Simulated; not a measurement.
C3H7BFN, SMILES `BC(=C)NCF`. Charge 0, multiplicity 1.

```json
{"atom": "B1", "x (Å)": "1.3266", "y (Å)": "-1.3907", "z (Å)": "0.8205"}
{"atom": "C2", "x (Å)": "0.4521", "y (Å)": "-0.4204", "z (Å)": "0.0139"}
{"atom": "C3", "x (Å)": "0.3490", "y (Å)": "-0.6306", "z (Å)": "-1.3161"}
{"atom": "N4", "x (Å)": "-0.2485", "y (Å)": "0.5719", "z (Å)": "0.6878"}
{"atom": "C5", "x (Å)": "-1.1142", "y (Å)": "1.4650", "z (Å)": "0.0556"}
{"atom": "F6", "x (Å)": "-2.3132", "y (Å)": "0.8713", "z (Å)": "-0.3604"}
{"atom": "H7", "x (Å)": "2.0519", "y (Å)": "-2.1428", "z (Å)": "0.2447"}
{"atom": "H8", "x (Å)": "1.2598", "y (Å)": "-1.4199", "z (Å)": "2.0179"}
{"atom": "H9", "x (Å)": "0.9964", "y (Å)": "-1.3607", "z (Å)": "-1.7808"}
{"atom": "H10", "x (Å)": "-0.3657", "y (Å)": "-0.1200", "z (Å)": "-1.9530"}
{"atom": "H11", "x (Å)": "-0.3597", "y (Å)": "0.4380", "z (Å)": "1.6777"}
{"atom": "H12", "x (Å)": "-1.3856", "y (Å)": "2.2701", "z (Å)": "0.7400"}
{"atom": "H13", "x (Å)": "-0.6489", "y (Å)": "1.8689", "z (Å)": "-0.8478"}
```

Q: List the harmonic frequencies (cm⁻¹, unscaled) at PBE0-D4/def2-TZVP. (Best estimate.)

A: The calculation gave: 89, 118, 203, 289, 345, 432, 482, 511, 620, 750, 828, 885, 916, 969, 990, 1002, 1139, 1186, 1230, 1303, 1358, 1415, 1443, 1502, 1539, 1649, 2576, 2674, 3067, 3132, 3168, 3269, 3659.

Q: Is this a minimum?

A: Yes, all 33 modes are real.

Q: Give the ideal-gas thermochemistry at 298.15 K and 1 bar (rigid rotor, harmonic oscillator; point group C1, symmetry number 1).

A: Zero-point energy 267.6 kJ/mol; H(298) − E = 288.5 kJ/mol; entropy 340.8 J/(mol·K), of which translation 164.5, rotation 111.7, vibration 64.6; G(298) − E = 186.9 kJ/mol. Modes under 100 cm⁻¹ are hindered rotations or soft bends, so the harmonic entropy is rough.

Q: And at 400, 500, 600, 800 and 1000 K?

A: 
```json
{"T (K)": "400", "H − E (kJ/mol)": "301.3", "S (J/mol/K)": "377.6", "G − E (kJ/mol)": "150.3"}
{"T (K)": "500", "H − E (kJ/mol)": "316.4", "S (J/mol/K)": "411.2", "G − E (kJ/mol)": "110.8"}
{"T (K)": "600", "H − E (kJ/mol)": "333.6", "S (J/mol/K)": "442.5", "G − E (kJ/mol)": "68.1"}
{"T (K)": "800", "H − E (kJ/mol)": "373.0", "S (J/mol/K)": "499.0", "G − E (kJ/mol)": "-26.2"}
{"T (K)": "1000", "H − E (kJ/mol)": "417.4", "S (J/mol/K)": "548.4", "G − E (kJ/mol)": "-131.0"}
```

Wall times of runs on this molecule (13 atoms): PBE0-D4/def2-TZVP relaxation, 45 s; PBE0-D4/def2-TZVP vibrational analysis, 3.8 min. They ran on 4 threads of Arm Neoverse V1. The hosts were shared, so the times are rough. The program was a development build.
